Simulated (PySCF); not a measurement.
C4H9O2, doublet, geometry from GFN2-xTB.

Here is a job for PySCF.
```python
from pyscf import gto, scf, mcscf, mrpt
import numpy

mol = gto.M(
    atom='''
C     2.447202   -1.021295   -0.296351
O     1.316769   -0.311578   -0.564824
C     0.462316   -0.085127    0.527382
C    -0.783809    0.657051    0.037866
C    -1.611149   -0.218619   -0.899119
O    -1.504054    1.029122    1.194785
H     2.496224   -1.621281    0.594453
H     3.012962   -1.272365   -1.170785
H     0.961259    0.526429    1.291547
H     0.164942   -1.034863    0.993426
H    -0.450699    1.556499   -0.505060
H    -1.991465   -1.083155   -0.358980
H    -2.451945    0.340934   -1.305194
H    -0.985892   -0.558084   -1.719577
H    -2.344463    1.413468    0.921812
''',
    basis='sto-3g',
    charge=0,
    spin=1,
    verbose=4,
)

mf = scf.ROHF(mol)
mf.kernel()
mc = mcscf.CASSCF(mf, 7, 5)
mc.fix_spin_(ss=0.75)
mc.kernel()
occ = numpy.linalg.eigvalsh(mc.fcisolver.make_rdm1(mc.ci, mc.ncas, mc.nelecas))[::-1]
ss = mc.fcisolver.spin_square(mc.ci, mc.ncas, mc.nelecas)[0]
print('natural occupations', occ.round(4), ' <S^2>', round(ss, 4))
e2 = mrpt.NEVPT(mc).kernel()
print('E(NEVPT2) = %.10f' % (mc.e_tot + e2))
```

Question: Estimate the natural occupations of the active orbitals that CASSCF(5,7)+NEVPT2/STO-3G run with PySCF returns for this input.

Answer: 1.98, 1.98, 1.00, 0.02, 0.02, 0.00, 0.00

Question: Estimate the number of basis functions that CASSCF(5,7)+NEVPT2/STO-3G returns for this input.

Answer: 39

Question: Give the total energy at the level CASSCF(5,7)+NEVPT2/STO-3G.

Answer: -302.7503 Eh

Question: What nuclear repulsion energy does CASSCF(5,7)+NEVPT2/STO-3G give?

Answer: 250.9856 Eh

Question: What is the computed SCF-reference Mulliken (on the basis functions themselves) charges in atom order (CASSCF(5,7)+NEVPT2/STO-3G)?

Answer: C1 -0.02, O2 -0.26, C3 0.02, C4 0.09, C5 -0.19, O6 -0.32, H7 0.05, H8 0.06, H9 0.07, H10 0.06, H11 0.05, H12 0.06, H13 0.06, H14 0.08, H15 0.19

These values belong to the state on which the SCF converged, which isn't shown to be the lowest.
